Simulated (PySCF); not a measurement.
## Electron correlation in At (astatine, neutral)

[Xe] 4f14 5d10 6s1 6p6, 2S determinant (an excited configuration). Calculation: PySCF 2.14, in aug-cc-pwCVDZ-PP with ECP60MDF (6s5p4d1f, 48 functions); scalar relativity through the core potential. Frozen: 5s2 5p6 5d10; 7 electrons correlated.

| level | correlation energy (mhartree) |
| --- | --- |
| CCSD | -237.97 |
| (T) | -94.25 |
| CCSD(T) | -332.22 |

Diagnostics: T1 = 0.059, D1 = 0.1964, largest double amplitude 0.710.

T1 exceeds 0.03, a sign that the reference determinant is poor. A double-excitation amplitude exceeds 0.15, a sign of near-degeneracy.

Cost of the coupled-cluster step: of the order of 2.6 core-seconds, for 7 correlated electrons.
